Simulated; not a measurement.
Isolated molecules relaxed with PBE0-D4/def2-TZVP; ΔE leaves out vibrations. CBS: MP2 limit from def2 TZ/QZ plus the TZ coupled-cluster correction, frozen cores. This one scheme is used for every species. DFT in def2-TZVPP. B3LYP here is the variant with VWN-RPA as its local correlation; programs differ in this. HSE06 is defined as in plane-wave codes. For V outer-core shells are correlated without core-valence functions, which leaves a few kJ/mol of doubt a bond. Scalar relativity is left out up to krypton. One conformer a species, not always the lowest.

`[NH]=[V]([NH2])([NH2])[F]` + `CNC` → `C[N](C)[V](=[NH])([NH2])[NH2]` + H–F  (ligand exchange at a V–F bond)

`[NH]=[V]([NH2])([NH2])[F]`:

Cartesian coordinates in Å:
```
N 0.868 0.346 -1.413
V -0.106 -0.326 -0.323
N -1.331 0.963 0.099
N 0.969 -0.764 1.088
F -0.950 -1.765 -0.873
H 1.354 0.488 -2.289
H -2.011 0.833 0.836
H -1.337 1.908 -0.248
H 0.593 -1.120 1.957
H 1.952 -0.562 1.166
```

`CNC`:

```xyz
10

C    -0.217   -0.086   -1.186
N     0.517   -0.487   -0.008
C     0.195    0.314    1.151
H     0.018   -0.754   -2.017
H     0.087    0.923   -1.478
H    -1.312   -0.073   -1.050
H     0.342   -1.463    0.190
H     0.521    1.345    0.983
H     0.730   -0.063    2.025
H    -0.882    0.344    1.390
```

`C[N](C)[V](=[NH])([NH2])[NH2]`:

Cartesian coordinates in Å:
```
C -0.892 1.464 -0.673
N -0.001 0.808 0.255
C 0.379 1.646 1.360
V 0.253 -0.979 -0.016
N 1.106 -1.537 1.253
N 1.074 -1.101 -1.690
N -1.292 -1.981 -0.098
H -0.428 2.374 -1.079
H -1.835 1.753 -0.190
H -1.123 0.811 -1.519
H 1.021 1.093 2.043
H -0.504 1.998 1.913
H 0.918 2.536 1.006
H 1.888 -1.992 1.707
H 1.278 -2.003 -2.100
H 1.766 -0.429 -1.989
H -2.025 -1.801 -0.770
H -1.584 -2.659 0.586
```

H–F:

```xyz
2

F     0.287    0.189   -0.305
H    -0.287   -0.189    0.305
```

```
             level  ΔE (kJ/mol)  difference from CCSD(T)/CBS
       LDA (SPW92)         70.3                         16.3
            PBE-D4         76.3                         22.3
         r2SCAN-D4         81.2                         27.2
            B97M-V         84.3                         30.3
           PBE0-D4         75.7                         21.7
          B3LYP-D4         78.4                         24.4
        r2SCANh-D4         80.2                         26.2
        r2SCAN0-D4         79.2                         25.2
          BHLYP-D4         82.2                         28.2
      CAM-B3LYP-D4         86.7                         32.7
           ωB97X-V         87.3                         33.3
           ωB97M-V         81.6                         27.6
            B2PLYP         76.5                         22.5
          PBE-QIDH         68.4                         14.4
               PBE         87.6                         33.6
            revPBE         94.7                         40.7
              BLYP         98.9                         44.9
            r2SCAN         85.2                         31.2
              PBE0         86.1                         32.1
           r2SCANh         84.5                         30.5
           r2SCAN0         83.8                         29.8
             HSE06         85.5                         31.5
             BHLYP         96.6                         42.6
         CAM-B3LYP         97.6                         43.6
           LC-ωPBE         99.2                         45.2
RPA@PBE/def2-TZVPP         61.9                          7.9
       HF/def2-SVP        106.6                         52.6
      MP2/def2-SVP         71.1                         17.1
     CCSD/def2-SVP         81.5                         27.5
  CCSD(T)/def2-SVP         73.4                         19.4
     HF/def2-TZVPP        108.9                         54.9
    MP2/def2-TZVPP         46.7                         -7.3
SCS-MP2/def2-TZVPP         60.9                          6.9
   CCSD/def2-TZVPP         69.5                         15.5
CCSD(T)/def2-TZVPP         59.0                          5.0
    MP2/def2-QZVPP         44.2                         -9.8
SCS-MP2/def2-QZVPP         58.7                          4.7
      HF/CBS(def2)        109.9                         55.9
     MP2/CBS(def2)         41.8                        -12.2
    CCSD/CBS(def2)         64.6                         10.6
       CCSD(T)/CBS         54.0                            0
```

Largest T1 diagnostic among the species: 0.031, so the coupled-cluster value is less sure than usual.

In def2-TZVPP, CCSD(T) changes the Hartree–Fock value by −50.0 kJ/mol (the triples alone add −10.5 kJ/mol) and MP2 changes it by −62.2 kJ/mol. At CCSD(T), def2-SVP lies +19.4 kJ/mol from the extrapolated value and def2-TZVPP +5.0 kJ/mol.

CCSD(T)/CBS has its own doubt, a few kJ/mol and more with outer-core shells, so smaller differences from it don't rank the levels.

Wall times of runs on species here (2 to 18 atoms): CCSD(T)/def2-QZVPP single point, 0.75 s on 2 threads; CCSD(T)/def2-SVP single point (4 runs), 0.15 to 15 s each on 2 to 4 threads, plus one NVIDIA H100 GPU for one of the runs; r2SCAN0-D4/def2-TZVPP single point (4 runs), 0.45 to 6.5 s each on 2 to 4 threads, plus one NVIDIA H100 GPU for one of the runs; LC-wPBE/def2-TZVPP single point, 3.4 s on 4 threads; MP2/def2-QZVPP single point (3 runs), 8 to 37 s each on 2 to 4 threads, plus one NVIDIA H100 GPU for one of the runs; PBE0-D4/def2-TZVP vibrational analysis (3 runs), 1.2 s to 2.7 min each on 2 to 4 threads. The processor was Arm Neoverse V1 (where recorded). Some hosts and some GPUs were shared, and the program was a development build.
